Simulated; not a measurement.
Values are calculated unless marked as measured or tabulated.
U3.25+, 88.75 electrons, occupied as [Rn] 5f(up 2.75, down 0) (fractional occupations, a model configuration).

Level of theory: scalar-relativistic Kohn-Sham, PBEsol, spin-polarised, spherical densities, finite nucleus; Fermi nuclear charge, rms radius 5.8571 fm (a radial shooting solver on a logarithmic mesh with Libxc functionals).

Energy parts (hartree):
total: -27953.0147
kinetic: 32823.6387
electron-nucleus: -70635.0489
Hartree: 10322.5562
exchange-correlation: -464.1606

Orbitals (lengths in bohr, moments of r in powers of bohr; <r^-3> diverges for s and p1/2):
orbital,occ.,eigenvalue (hartree),<r^-3>
1s down,1,-4259.574,-
1s up,1,-4259.574,-
2s up,1,-797.3548,-
2s down,1,-797.3546,-
2p up,3,-663.2315,47470
2p down,3,-663.2313,47470
3s up,1,-202.0624,-
3s down,1,-202.0533,-
3p up,3,-164.8050,11510
3p down,3,-164.7956,11510
3d up,5,-132.3332,1280
3d down,5,-132.3258,1280
4s up,1,-52.20039,-
4s down,1,-52.19407,-
4p up,3,-40.02007,3027
4p down,3,-40.01462,3026
4d up,5,-27.71939,306.7
4d down,5,-27.71345,306.7
4f up,7,-14.67911,68.46
4f down,7,-14.67001,68.46
5s up,1,-12.36769,-
5s down,1,-12.33650,-
5p up,3,-8.60205,714.7
5p down,3,-8.56036,718.3
5d up,5,-4.62919,58.81
5d down,5,-4.57588,59.23
6s up,1,-2.73703,-
6s down,1,-2.67868,-
6p up,3,-1.80744,123.1
6p down,3,-1.76095,120.0
5f up,2.75,-1.09572,5.890
5f down,0,-1.03860,5.823

The highest occupied level is 5f up at -29.816 eV. Spin moment in Bohr magnetons: 2.75. The electron density at the nucleus is 6.756e+06 e/bohr^3 (large components only). The spin density at the nucleus is -8.44 e/bohr^3 (1s 0.03, 2s -0.77, 3s -5.28, 4s 4.81, 5s -24.59, 6s 17.36). The density falls to 0.001 e/bohr^3 at r = 3.54 bohr. Summed over all electrons, <r^2> = 50.69 bohr^2, which gives a Langevin (diamagnetic) susceptibility term of -40.1 x 10^-6 cm^3/mol.

Timing: the calculation behind this took 0.36 s of wall time on one thread (processor not recorded).
